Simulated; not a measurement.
All values below come from an electronic-structure code with CAM-B3LYP-D3(BJ)/def2-SVP // PBE0-D3(BJ)/def2-SVP. Isolated molecules, 0 K electronic values unless said otherwise. One relaxed conformer stands for a flexible species; it need not be the lowest.  In the def2 sets, heavy atoms carry core potentials.

Reference species (SMILES): `C[N](C)[Sn]([N](C)C)([N](C)C)[c]1ccccc1` (neutral, multiplicity 1).

```json
{
 "LUMO": "0.54 eV",
 "HOMO": "-6.88 eV",
 "HOMO–LUMO gap": "7.42 eV"
}
```

After one change: the LUMO rises by 0.51 eV; the HOMO falls by 0.34 eV; the HOMO–LUMO gap rises by 0.84 eV.

Question: Name the change that produced these shifts. The new species is one of these.
A) `C[N](C)[Sn]([N](C)C)([N](C)C)[C](F)(F)F`
B) `C[N](C)[Sn]([CH3])([N](C)C)[N](C)C`
C) `C[CH2][Sn]([N](C)C)([N](C)C)[N](C)C`
D) `C=CC[CH2][Sn]([N](C)C)([N](C)C)[N](C)C`

Answer: A, `C[N](C)[Sn]([N](C)C)([N](C)C)[C](F)(F)F`
